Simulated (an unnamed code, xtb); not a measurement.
## Relative energy of two isomers of C4H8GeNP

Structure X: `C/[C](=C\C#N)[GeH2][PH2]`, a singlet. Structure Y: `C=[C](C)[Ge@H]([PH2])[C]#N`, a singlet. Both are isolated molecules in the gas phase, relaxed with r2SCAN-D4/def2-SVP, each in the lowest conformer that the search found.

X (Å):

```xyz
15

C     1.3961   -2.2797    0.3785
C     0.6642   -0.9753    0.3554
C    -0.3338   -0.6941   -0.5199
C    -0.7897   -1.6185   -1.5058
Ge    1.2027    0.4015    1.6364
N    -1.1657   -2.3719   -2.3139
P     3.4478    0.8709    1.2225
H     1.0448   -2.9727   -0.4012
H     1.2812   -2.7695    1.3611
H     2.4798   -2.1177    0.2455
H    -0.8461    0.2754   -0.5075
H     1.1133   -0.1724    3.0609
H     0.2625    1.6086    1.4836
H     3.1572    1.7026    0.0965
H     3.4744    1.9728    2.1330
```

Y (Å):

```xyz
15

C    -0.7016   -1.8422   -1.2038
C    -0.2324   -0.5856   -1.2433
C     0.1907    0.1100   -2.5047
C    -1.2245    1.9791    0.2256
Ge   -0.0837    0.4265    0.4142
N    -1.9230    2.9035    0.0980
P    -0.9082   -0.7652    2.2303
H    -1.0232   -2.3225   -0.2727
H    -0.7934   -2.4412   -2.1194
H     1.2451    0.4320   -2.4534
H    -0.4068    1.0231   -2.6708
H     0.0725   -0.5441   -3.3831
H     1.3273    1.0083    0.6059
H     0.3445   -1.4258    2.4384
H    -0.5861    0.2893    3.1398
```

Estimate which is lower in electronic energy at CCSD(T)/def2-SVP + ΔMP2/def2-TZVPP, and by roughly how much.

The CCSD(T)/def2-SVP + ΔMP2/def2-TZVPP calculation puts structure Y lower, by 0.316 eV.

The same difference at several levels:

| level | geometry | E(Y) − E(X) (eV) | departure from the last row (eV) | job, with rough time for the two |
| --- | --- | --- | --- | --- |
| GFN2-xTB | GFN2-xTB | +0.451 | +0.766 | optimisation |
| HF/STO-3G | GFN2-xTB | −0.457 | −0.141 | single point, 1.6 s |
| r2SCAN-D4/def2-SVP//GFN2-xTB | GFN2-xTB | −0.056 | +0.260 | single point, 6.9 s |
| r2SCAN-D4/def2-SVP | r2SCAN-D4/def2-SVP | −0.053 | +0.263 | optimisation, 2.5 min |
| HF/def2-SVP | r2SCAN-D4/def2-SVP | −0.236 | +0.080 | part of the CCSD(T) run |
| MP2/def2-SVP | r2SCAN-D4/def2-SVP | −0.174 | +0.141 | part of the CCSD(T) run |
| CCSD(T)/def2-SVP | r2SCAN-D4/def2-SVP | −0.185 | +0.131 | single point |
| CCSD(T)/def2-SVP + ΔMP2/def2-TZVPP | r2SCAN-D4/def2-SVP | −0.316 |  | single point, 3.4 min |

As drawn, Y has 1 C–Ge, 1 C–H in place of 1 C–C, 1 Ge–H.

GFN2-xTB puts the two in the other order. The largest departure from CCSD(T)/def2-SVP + ΔMP2/def2-TZVPP is that of GFN2-xTB, 0.766 eV. The last row adds to CCSD(T) the change of the MP2 difference between the two basis sets, here −0.131 eV, a large step that makes the value less sure.

With thermal terms from frequencies at re-optimised GFN2-xTB minima (ideal gas, soft modes damped towards free rotors, one conformer each, 298.15 K, 1 atm): the zero-point term adds +0.055 eV; ΔH is −0.251 and ΔG −0.270 eV.

The correlated steps freeze 19 core orbitals; the filled d shell of Ge is correlated, in a basis made for valence electrons. Mirror images aren't counted in ΔG. Codes used: unnamed code, xtb 6.7.1; the last row on 2 threads of Intel(R) Xeon(R) Processor @ 2.70GHz on a shared host.
